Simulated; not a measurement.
Values are calculated unless marked as measured or tabulated.
Species: Ds. Configuration: [Rn] 5f14 6d9 7s1 (a chosen configuration; the ground configuration is not known). Level of theory: Dirac Kohn-Sham, PBEsol, spin-unpolarised, spherical densities, finite nucleus; open shells fill j = l - 1/2 first; Fermi nuclear charge, rms radius 6.05 fm (estimated from 0.836 A^(1/3) + 0.57 fm) (a radial shooting solver on a logarithmic mesh with Libxc functionals).

Radial electron density D(r) = 4 pi r^2 rho(r):

```
   r/bohr * D(r) (the largest magnitude, 222, reaches the edge; | marks zero)
0.0006361 |         *
0.0008759 |             *
 0.001216 |                   *
 0.001675 |                         *
 0.002325 |                                 *
 0.003201 |                                        *
 0.004444 |                                              *
  0.00612 |                                                *
 0.008496 |                                             *
   0.0117 |                                         *
  0.01624 |                                         *
  0.02237 |                                                *
  0.03105 |                                                      *
   0.0431 |                                                 *
  0.05936 |                                             *
   0.0824 |                                                     *
   0.1135 |                                                 *
   0.1575 |                                     *
   0.2169 |                                          *
   0.3011 |                            *
   0.4147 |                *
   0.5757 |                *
   0.7928 |         *
    1.101 |    *
    1.516 |  *
    2.104 |*
    2.921 *
    4.022 *
    5.583 *
    7.689 *
```

D(r) has 5 maxima, at r = 0.00588, 0.0318, 0.0914, 0.217, 0.498 bohr, and minima at 0.0138, 0.0557, 0.158, 0.428 bohr, inside which lie 2.23, 10.56, 30.23, 63.50 electrons.

Run time: the calculation behind this took 0.31 s on one thread (processor not recorded).
